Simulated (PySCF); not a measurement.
CHCl3, charge +1, doublet, at a GFN2-xTB geometry (a state made from the parent by changing its charge; the spin is typed, not shown lowest).

PySCF was given this input:
```python
from pyscf import gto, scf, mp

mol = gto.Mole()
mol.atom = '''
    Cl   -0.798098    1.519309   -0.073724
    C     0.004886    0.003069    0.362168
    Cl   -0.918535   -1.450788   -0.046935
    Cl    1.713734   -0.070341   -0.094142
    H     0.019948    0.012528    1.478617
'''
mol.basis = 'pc-1'
mol.charge = 1
mol.spin = 1
mol.verbose = 4
mol.build()

mf = scf.UHF(mol)
mf.kernel()

pt = mp.MP2(mf, frozen=16)
pt.kernel()
print('E(MP2) = %.10f' % pt.e_tot)
```

### Question
Give the SCF-reference Mulliken (on the basis functions themselves) charges in atom order at the level MP2/pc-1 (PySCF).

### Answer
Cl1 0.24, C2 -0.11, Cl3 0.24, Cl4 0.24, H5 0.38

### Question
What is the computed MP2 correlation energy (MP2/pc-1)?

### Answer
-0.5636 Eh

### Question
What is the computed SCF-reference HOMO energy (MP2/pc-1)?

### Answer
-17.87 eV

### Question
Estimate the total energy that MP2/pc-1 returns for this input.

### Answer
-1416.988581 Ha

These values belong to the state on which the SCF converged, which isn't shown to be the lowest.
